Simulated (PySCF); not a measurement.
Excitations are Tamm–Dancoff values on a coarser integration grid. The basis has no diffuse functions, so Rydberg states are missing or too high.

Cartesian coordinates (Å):
```xyz
26

C     -0.6811     1.2441     0.6234
B      0.6157     1.5609    -0.4570
B     -0.5111    -1.4952     0.4151
B      1.0423    -0.8622     1.0083
B     -0.9397     0.9393    -1.0355
B      0.8876     0.8955     1.1674
B     -0.4720    -0.1716     1.5774
C      0.7769    -1.1726    -0.6493
B     -0.8149    -0.8087    -1.1899
B      0.5755     0.2167    -1.6024
B      1.7112     0.2072    -0.2364
B     -1.6131    -0.1231     0.2230
S     -1.4664     2.6599     1.4001
H     -2.6544     2.5093     0.7778
H      0.9262     2.6892    -0.6991
H     -0.8303    -2.6233     0.6545
H      1.7722    -1.5651     1.6437
H     -1.6637     1.6467    -1.6729
H      1.3949     1.5689     2.0160
H     -0.8838    -0.2018     2.6989
S      1.6362    -2.5332    -1.4464
H      1.4348    -3.4186    -0.4480
H     -1.3263    -1.4808    -2.0355
H      0.9858     0.2418    -2.7258
H      2.8889     0.2110    -0.4392
H     -2.7913    -0.1345     0.4315
```
Charge 0, spin multiplicity 1.

### Question
Give the HOMO–LUMO gap, dipole moment, HOMO, T1 excitation (TDA), S1–T1 gap (TDA), total energy, S1 excitation (TDA) and LUMO at the level PBE0-D3(BJ)/def2-SVP run with PySCF.

### Answer

```json
{
  "HOMO–LUMO gap": "6.80 eV",
  "dipole_moment": "1.10 D",
  "HOMO": "-7.43 eV",
  "T1 excitation (TDA)": "4.91 eV",
  "S1–T1 gap (TDA)": "0.50 eV",
  "total_energy": "-1127.3718 Ha",
  "S1 excitation (TDA)": "5.41 eV",
  "LUMO": "-0.62 eV"
}
```
